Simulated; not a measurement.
Two isomers of C2H6BN: A = `BN=CC`, B = `BC(C)=N`.

Isolated molecules relaxed with PBE0-D4/def2-TZVP; ΔE leaves out vibrations. CCSD(T)/CBS adds triple-zeta CCSD(T) − MP2 to the extrapolated MP2 energy (def2 sets, frozen cores). Functionals use def2-TZVPP. B3LYP here is the variant with VWN-RPA as its local correlation; programs differ in this. Each species was taken in one conformer, which may not be the lowest.

(1) Which is lower in electronic energy at CCSD(T)/CBS, and by how much? (Estimate.)

(2) Give E(B) − E(A) in kJ/mol with B3LYP, B2PLYP, r2SCAN-D4, LDA (SPW92), HF/def2-TZVPP, CCSD(T)/def2-TZVPP, PBE0-D4. (Best estimate.)

(3) Does the order hold for the free energy at 298.15 K (harmonic terms from PBE0-D4)? (Best estimate.)

Largest T1 diagnostic: 0.015.

Answers

(1) The program gave: A, by 119.4 kJ/mol.

(2) Computed: B3LYP 134.0, B2PLYP 128.0, r2SCAN-D4 130.8, LDA (SPW92) 145.4, HF/def2-TZVPP 116.6, CCSD(T)/def2-TZVPP 119.7, PBE0-D4 129.4. None reverses the order clearly.

(3) Computed: Yes: G(B) − G(A) = +116.1 kJ/mol, for one conformer each.

From BLYP to BHLYP (50 % exact exchange), in def2-TZVPP and without D4, E(B) − E(A) moves by −6.5 kJ/mol. At CCSD(T), def2-SVP lies +16.7 kJ/mol from the extrapolated value and def2-TZVPP +0.3 kJ/mol.

Wall times of runs on species here (10 atoms): PBE0-D4/def2-TZVPP single point (2 runs), 2 to 3.1 s each; r2SCAN-D4/def2-TZVPP single point (2 runs), 4 to 6 s each; PBE0-D4/def2-TZVP relaxation (2 runs), 18 to 83 s each; PBE0-D4/def2-TZVP vibrational analysis (2 runs), 1.7 to 2.3 min each. They ran on 2 threads of Arm Neoverse V1 or Arm Neoverse V2. The hosts were shared, and the program was a development build.
